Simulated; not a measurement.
C2H3NSe can be A, `C1=NC[Se]1`, or B, `N#CC[SeH]`.

Computed with an electronic-structure code on PBE0-D4/def2-TZVP structures; ΔE is electronic, products minus reactants. CCSD(T)/CBS adds triple-zeta CCSD(T) − MP2 to the extrapolated MP2 energy (def2 sets, frozen cores). DFT in def2-TZVPP. B3LYP here is the variant with VWN-RPA as its local correlation; programs differ in this. For Se outer-core shells are correlated without core-valence functions, which leaves a few kJ/mol of doubt a bond. Scalar relativity is left out up to krypton. Each species was taken in one conformer, which may not be the lowest.

A:

```xyz
7

C     0.6213   -0.9809   -0.1883
N    -0.5435   -0.7575    0.2731
C    -0.5538    0.6854    0.1805
Se    1.2959    0.7527   -0.5811
H     1.0951   -1.9506   -0.3168
H    -0.6168    1.1812    1.1486
H    -1.2982    1.0697   -0.5160
```

B:

```xyz
7

N    -1.452   -0.552    1.993
C    -0.671   -0.345    1.176
C     0.301   -0.082    0.141
Se   -0.632    0.584   -1.462
H     0.831   -1.001   -0.107
H     1.008    0.672    0.485
H     0.615    0.723   -2.226
```

(1) Which isomer does CCSD(T)/CBS put lower? Give the gap. (An estimate is asked.)

(2) Give E(B) − E(A) in kcal/mol with CCSD(T)/def2-SVP, LDA (SPW92), CCSD/def2-TZVPP, HF/def2-TZVPP, ωB97M-V, PBE0-D4, B3LYP-D4. (Estimate.)

(3) Does the order hold for the free energy at 298.15 K (harmonic terms from PBE0-D4)? (An estimate is asked.)

Largest T1 diagnostic: 0.013.

Answers

(1) The calculation gave: B, by 17.2 kcal/mol.

(2) The calculation gave: CCSD(T)/def2-SVP -22.5, LDA (SPW92) -6.2, CCSD/def2-TZVPP -20.5, HF/def2-TZVPP -27.5, ωB97M-V -17.9, PBE0-D4 -13.2, B3LYP-D4 -18.3. None reverses the order clearly.

(3) The program gave: Yes: G(B) − G(A) = -20.8 kcal/mol, for one conformer each.

In def2-TZVPP, CCSD(T) changes the Hartree–Fock value by +8.9 kcal/mol (the triples alone add +1.9 kcal/mol) and MP2 changes it by +8.7 kcal/mol. From PBE to PBE0 (25 % exact exchange), in def2-TZVPP and without D4, E(B) − E(A) moves by −1.2 kcal/mol.

Wall times of runs on species here (7 atoms): PBE0-D4/def2-TZVPP single point (2 runs), 2.6 to 2.9 s each; B3LYP-D4/def2-TZVPP single point (2 runs), 3.4 to 3.5 s each; B97M-V/def2-TZVPP single point (2 runs), 8 to 11 s each; wB97M-V/def2-TZVPP single point (2 runs), 10 to 11 s each; CCSD(T)/def2-TZVPP single point (2 runs), 66 to 77 s each; PBE0-D4/def2-TZVP vibrational analysis (2 runs), 93 s each. They ran on 2 threads of Arm Neoverse V2. The hosts were shared, and the program was a development build.
